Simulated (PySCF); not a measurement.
# Trend along the sixth-period p block: MCl molecules

PBE0 with double-zeta basis sets in PySCF, for the lowest determinant that a PBE0 search found; no spin–orbit coupling. De refers to high-spin ground-configuration atoms. A positive dipole means M(−)Cl(+).

| M | basis | state (unpaired electrons) | Re (Å) | ωe (cm⁻¹) | De (eV) | μ (D) |
| --- | --- | --- | --- | --- | --- | --- |
| Tl | def2-SVP | singlet (closed shell) | 2.519 | 298 | 4.33 | -4.16 |
| Pb | def2-SVP | doublet (π ↑) | 2.490 | 324 | 3.69 | -3.58 |
| Bi | def2-SVP | triplet (π ↑↑) | 2.469 | 342 | 2.93 | -3.17 |
| At | def2-SVP | singlet (closed shell) | 2.459 | 356 | 2.14 | -2.07 |

The shortest bond is that of AtCl (2.459 Å), the longest that of TlCl (2.519 Å). TlCl is bound most strongly (4.33 eV) and AtCl least (2.14 eV).

The state changes along the series, so neighbouring rows are not always alike in their bonding.

These are scalar-relativistic numbers at best; spin–orbit coupling would shift them, the dissociation energy most. States were picked by a PBE0 search and need not be the measured ground states.
